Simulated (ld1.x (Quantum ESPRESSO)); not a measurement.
**Ir: TM pseudisation with PBE, scalar-relativistic reference atom.**

| Quantity | Value |
| --- | --- |
| Element | Ir |
| Generator | ld1.x (Quantum ESPRESSO) 7.5 |
| Type | norm-conserving Troullier–Martins (Kleinman–Bylander form) |
| Functional | PBE |
| Relativity | scalar-relativistic |
| Frozen core | [Xe] |
| Valence charge | 23 |
| Reference configuration | 4f14 5d7 6s2 6p0 |
| Partial waves | 6s (bound): rc 1.95 bohr; 6p (bound, empty): rc 3.20 bohr; 4f (bound): rc 1.05 bohr; 5d (bound): rc 2.10 bohr |
| Local potential | the d channel |
| Core correction | none |

Q: Does this generation succeed?

A: No. ld1.x (Quantum ESPRESSO) 7.5 stopped with "run_pseudo: Errors in PS-KS equation": the pseudo-atom solver did not find the valence states with the expected number of nodes, which is the usual sign of a ghost state.

Run time: the calculation behind this lasted 0.7 s of wall time on one thread (processor not recorded).
